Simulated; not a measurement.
In(NCMe)H3 (C2H6InN), relaxed as a singlet with RKS PBE-D4/def2-SVP, starting from the GFN2-xTB geometry. Force threshold 0.02 eV/Å.

In the def2 sets In takes a core potential; there is no spin–orbit coupling.

Start:

```xyz
10

In   -1.6459   -1.8043    0.7149
N    -0.1934   -0.2203    0.0733
C     0.5466    0.5946   -0.2421
C     1.4671    1.6099   -0.6353
H     1.8532    1.3866   -1.6297
H     2.2935    1.6469    0.0743
H     0.9599    2.5744   -0.6516
H    -2.0318   -1.0987    2.1957
H    -0.5444   -3.0792    0.6816
H    -2.7047   -1.6101   -0.5811
```

| step | energy (eV) | largest force component (eV/Å) | SCF passes |
| --- | --- | --- | --- |
| 1 | -8826.6658 | 1.744 | 24 |
| 2 | -8826.8688 | 0.498 | 27 |
| 3 | -8826.8851 | 0.166 | 29 |
| 4 | -8826.8862 | 0.039 | 29 |
| 5 | -8826.8862 | 0.005 | 21 |

Force components are those of the run's own axes.

End:

```
atom   x (Å)   y (Å)   z (Å)
 In1  -1.740  -1.909   0.755
  N2  -0.163  -0.185   0.063
  C3   0.591   0.644  -0.260
  C4   1.529   1.677  -0.662
  H5   1.927   1.458  -1.673
  H6   2.374   1.724   0.052
  H7   1.024   2.663  -0.683
  H8  -2.130  -1.161   2.291
  H9  -0.581  -3.221   0.716
 H10  -2.829  -1.691  -0.599
```

By distances, no bond broke or formed. The bond that changes most is In1–N2, from 2.24 to 2.44 Å (atoms count from 1).

No frequencies were taken in this run, so the end may be a saddle point.

Hardware: 4 threads of Arm Neoverse V1 on a shared host. Wall time 6 s.
